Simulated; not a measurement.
Reactions of CH4ClN3Si (`N#C[Si](N)(N)Cl`).

Isolated molecules relaxed with PBE0-D4/def2-TZVP; ΔE leaves out vibrations. CCSD(T)/CBS adds triple-zeta CCSD(T) − MP2 to the extrapolated MP2 energy (def2 sets, frozen cores). This one scheme is used for every species, atoms too. Open shells (•) are unrestricted, without spin–orbit coupling. Spin–orbit coupling would lower the free atoms: a little for C, Cl, Si. Each species was taken in one conformer, which may not be the lowest.

(1) Order these by ΔE at CCSD(T)/CBS, lowest first. (Estimate.)
A. `N#C[Si](N)(N)Cl` + NH₃ → `N[Si](N)(N)Cl` + `C#N`
B. `N#C[Si](N)(N)Cl` + `O[SiH3]` → `N#CO[SiH3]` + `N[SiH](N)Cl`
C. `N#C[Si](N)(N)Cl` + H–F → `N[Si](N)(F)Cl` + `C#N`
D. `N#C[Si](N)(N)Cl` → C• + Cl• + 4 H• + 3 N• + Si•
E. `N#C[Si](N)(N)Cl` + `CC` → `CC[Si](N)(N)Cl` + `C#N`
F. `N#C[Si](N)(N)Cl` + HCl → `N[Si](N)(Cl)Cl` + `C#N`
G. `N#C[Si](N)(N)Cl` → `N#CN` + `N[Si]Cl`
H. `N#C[Si](N)(N)Cl` + `OBO` → `N#COBO` + `N[SiH](N)Cl`

Largest T1 diagnostic: 0.015, for `N#COBO`.

## Answers

(1) C (-26.1 kcal/mol), F (-14.4 kcal/mol), A (-3.7 kcal/mol), E (+11.0 kcal/mol), B (+31.8 kcal/mol), H (+36.1 kcal/mol), G (+69.9 kcal/mol), D (+948.6 kcal/mol).

Wall-clock times of runs on species here: PBE0-D4/def2-TZVP vibrational analysis (15 runs), 1.2 s to 4.5 min each. They ran on 2 to 4 threads of various AMD EPYC, Arm Neoverse and Intel Xeon processors (where recorded). Some shared hosts; development build.
